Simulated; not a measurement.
The numbers below are computed, except where a source is named.
Exchange energies: the exact (Fock) value of the Kohn-Sham orbitals and density-functional approximations, as 100 (|E| - |E exact|)/|E exact|, negative where the magnitude is too small. Species: H 1s1; Fr [Rn] 7s1; As [Ar] 3d10 4s2 4p3; As4+ [Ar] 3d10 4s1; Au [Xe] 4f14 5d10 6s1. Code: a radial shooting solver on a logarithmic mesh with Libxc functionals. Model: non-relativistic Kohn-Sham, exchange-only LDA, spin-polarised, spherical densities, point nucleus. Every spin shell is full or empty, so the densities are truly spherical. Functionals are evaluated on that one density, not self-consistently.

| functional | H | Fr | As | As4+ | Au |
|---|---|---|---|---|---|
| exact (hartree) | -0.294561 | -394.155 | -81.2572 | -80.0801 | -337.881 |
| LDA | -14.03 | -3.70 | -5.59 | -5.69 | -3.77 |
| PBEsol | -5.99 | -1.77 | -2.46 | -2.52 | -1.76 |
| RPBE | +0.06 | -0.27 | 0.00 | -0.03 | -0.18 |
| PW91 | -1.34 | +0.01 | +0.16 | +0.11 | +0.09 |
| G96 | -0.07 | +0.43 | +0.45 | +0.42 | +0.51 |
| TPSS | +0.22 | -0.48 | +0.07 | +0.03 | -0.38 |
| TASK | +0.23 | -1.79 | -2.43 | -2.41 | -1.81 |
| MVS | +0.25 | +0.03 | +0.12 | +0.08 | +0.10 |

Time and hardware: 5 timed runs behind this needed 0.06 to 0.33 s of wall time each (median 0.2 s), on one thread (processor not recorded).
